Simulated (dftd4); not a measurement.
C9H11, charge +1, singlet, at a GFN2-xTB geometry (a state made from the parent by changing its charge); dftd4 with D4 for pbe.

The dftd4 input:
```
$ dftd4 mol.xyz --func pbe --charge 1 --json dftd4.json --noedisp --property

# file mol.xyz
20

C      2.73207347    -1.13644600     0.06690017
C      1.35931833    -0.58137755     0.03348589
C      0.17341678    -1.17588690     0.02039803
C     -1.13475097    -0.94398573    -0.01134151
C     -2.28867901    -1.87284303    -0.02201106
C     -1.27590113     0.46853450    -0.03358244
C     -0.19270348     1.33633332    -0.02435437
C     -0.41732952     2.81544485    -0.03940094
C      1.09051377     0.81622313     0.00910543
H      2.89885474    -1.76272288    -0.80911214
H      2.85846467    -1.75818708     0.95271055
H      3.47352687    -0.34365375     0.08147219
H     -3.22724893    -1.32807960    -0.05045356
H     -2.23002680    -2.52601092    -0.89215705
H     -2.26782739    -2.49911551     0.86939195
H     -2.29256184     0.83459859    -0.05752750
H     -0.83623378     3.13379833     0.91413886
H     -1.12590330     3.08571408    -0.81860138
H      0.51003340     3.35414579    -0.20430198
H      1.96317292     1.45353325     0.01924504
```

The log (banner, timings and long lists left out):

```
                    ____  _____ _____     ____  _  _
      -------------|  _ \|  ___|_   _|---|  _ \| || |------------
     |             | | | | |_    | | ___ | | | | || |_           |
     |             | |_| |  _|   | ||___|| |_| |__   _|          |
     |             |____/|_|     |_|     |____/   |_|            |
     |             ===================================           |
     |            E. Caldeweyher, S. Ehlert & S. Grimme          |
     |          Mulliken Center for Theoretical Chemistry        |
     |                    University of Bonn                     |
      -----------------------------------------------------------

Rational (Becke-Johnson) damping: pbe-D4-ATM
---------------------
  s6         1.0000
  s8         0.9595
  s9         1.0000
  a1         0.3857
  a2         4.8069
 alp        16.0000
--------------------

Atomic data, radii in Ångström:
------------------------------------------------------
   Z          R(cov)      r4/r2   hardness         EN
------------------------------------------------------
   6 C        1.0000     1.6431     0.4220     2.5500
   1 H        0.4267     1.0622     0.4726     2.2000
------------------------------------------------------

Atomic reference systems (in atomic units):
----------------------------------------------------------------------------
   Z        #      CN     q+Z       C6(AA)   #      CN     q+Z       C6(AA)
----------------------------------------------------------------------------
   6 C      1  0.0000  6.0000      49.3833   2  0.9189  5.8288      52.1688
            3  1.9079  5.8579      35.6972   4  2.8312  5.7775      35.8445
            5  3.7487  5.7435      28.6317   6  2.9183  5.8956      32.2504
            7  0.8556  6.2103      25.6194
   1 H      1  0.0000  1.0000       7.6362   2  0.8942  1.0000       3.0374
----------------------------------------------------------------------------

Atomic properties (in atomic units):
----------------------------------------------------------------------------
     #    Z              CN          q      C6(AA)        C8(AA)   alpha(0)
----------------------------------------------------------------------------
     1    6 C        3.7553    -0.1567     26.3833      763.0515     7.4118
     2    6 C        2.9477    -0.0058     29.6785      858.3539     8.9071
     3    6 C        2.2669    -0.0054     31.0233      897.2485     9.0139
     4    6 C        2.9478    -0.0060     29.6814      858.4376     8.9076
     5    6 C        3.7553    -0.1567     26.3838      763.0649     7.4118
     6    6 C        3.0603    -0.0510     30.7489      889.3111     9.0659
     7    6 C        2.9528    -0.0196     30.0225      868.3035     8.9588
     8    6 C        3.7594    -0.1638     26.5406      767.6002     7.4328
     9    6 C        3.0594    -0.0501     30.7253      888.6283     9.0625
    10    1 H        0.9246     0.1521      1.3774       16.6507     1.8354
    11    1 H        0.9246     0.1522      1.3771       16.6473     1.8352
    12    1 H        0.9250     0.1422      1.4456       17.4752     1.8802
    13    1 H        0.9250     0.1422      1.4455       17.4739     1.8802
    14    1 H        0.9246     0.1521      1.3774       16.6501     1.8353
    15    1 H        0.9246     0.1521      1.3777       16.6541     1.8355
    16    1 H        0.9255     0.1427      1.4416       17.4270     1.8776
    17    1 H        0.9246     0.1473      1.4102       17.0469     1.8571
    18    1 H        0.9248     0.1461      1.4185       17.1468     1.8625
    19    1 H        0.9251     0.1439      1.4333       17.3261     1.8722
    20    1 H        0.9256     0.1423      1.4448       17.4652     1.8797
----------------------------------------------------------------------------

Molecular properties (in atomic units):
----------------------------------------
 molecular C6                3779.4598
 molecular C8               93501.6121
----------------------------------------

Dispersion energy:      -1.7932598275665E-02 Eh

[Info] JSON dump of results written to 'dftd4.json'
```
